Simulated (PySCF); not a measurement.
B(Cl)(OH)2(NH3) (BClH5NO2), SMILES N.OB(O)Cl (of its parts, which are bonded in the computed structure), neutral, multiplicity 1. Atoms are numbered in the order given.

```xyz
10

B     -0.1389    -0.3972     0.0393
Cl    -0.0587     1.5030     0.2416
O      0.1117    -1.0432     1.2650
H      0.3079    -0.3985     1.9492
O     -1.2117    -0.8757    -0.7276
H     -1.9704    -1.0311    -0.1588
N      1.1376    -0.6611    -0.9741
H      1.3008    -1.6669    -1.0475
H      1.9786    -0.1990    -0.6294
H      0.9128    -0.2912    -1.8985
```

Coordinates come from a PBE0-D3(BJ)/def2-SVP optimisation. The values are those of a single conformer.

Computed with PBE0/pcSseg-1 in PySCF.

GIAO shieldings, no solvent; atoms listed in one row are averaged. δ = σ(ref) − σ: ¹¹B against BF3 (σ = 88.8 ppm); ³⁵Cl against HCl (σ = 945.9 ppm); ¹⁷O against H2O (σ = 334.2 ppm); ¹H against TMS (σ = 31.56 ppm); ¹⁵N against NH3 (σ = 267.4 ppm), references at their B3LYP-D3(BJ)/def2-TZVP geometries, non-relativistic (without spin–orbit terms, shifts of atoms bonded to Cl or Br come out too high).

Computed chemical shifts:
| nucleus | atoms | count | δ (ppm) |
|---|---|---|---|
| ¹¹B | B1 | 1 | -10.1 |
| ³⁵Cl | Cl2 | 1 | 58.0 |
| ¹⁷O | O3 | 1 | 84.1 |
| ¹⁷O | O5 | 1 | 80.1 |
| ¹H | H8, H9, H10 | 3 | 2.97 |
| ¹H | H4, H6 | 2 | 1.51 |
| ¹⁵N | N7 | 1 | 72.8 |
